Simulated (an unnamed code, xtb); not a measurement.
One start relaxed at several levels (xtb for GFN2-xTB, else the unnamed code in def2-TZVP with def2 ECPs; the unnamed code runs restricted): SnCl3(CH3), start shape: seesaw, trans Cl/Cl.

```xyz
8

Sn     0.9557     0.0428    -0.4690
Cl     1.6796     1.5772     1.1460
Cl     0.2319    -1.4916    -2.0841
Cl     0.8321     1.7662    -2.0509
C     -0.7076    -0.4140     0.7105
H     -1.3148    -1.1666     0.2074
H     -0.3753    -0.8006     1.6739
H     -1.3016     0.4865     0.8662
```
Charge 0, spin multiplicity 1.

Bonds are judged by distance (1.2 times the sum of covalent radii, 1.32 for bridging hydrogen, 1.5 where pieces are held stiffly; atoms across a flat four-ring of two O, N, S or halogen bridges, and doubly bridged s-block atoms, are not joined).

| level | first stationary point | lowering from it (kcal/mol) | final structure | point group | Cl–Sn bonds (Å) | C–Sn bonds (Å) | C–H bonds (Å) | lowest mode (cm⁻¹) | rough cost (core-s, shared machine) |
|---|---|---|---|---|---|---|---|---|---|
| GFN2-xTB | very flat minimum (lowest mode 6 cm⁻¹; its symmetry is not resolved) | 0.0 | same bonds, tetrahedral | C3 | 2.326 | 2.219 | 1.083 | 6 | - |
| B3LYP (VWN5)-D3(BJ) | minimum | 0.0 | same bonds, tetrahedral | C3v | 2.332 | 2.134 | 1.088 | 64 | 800 |
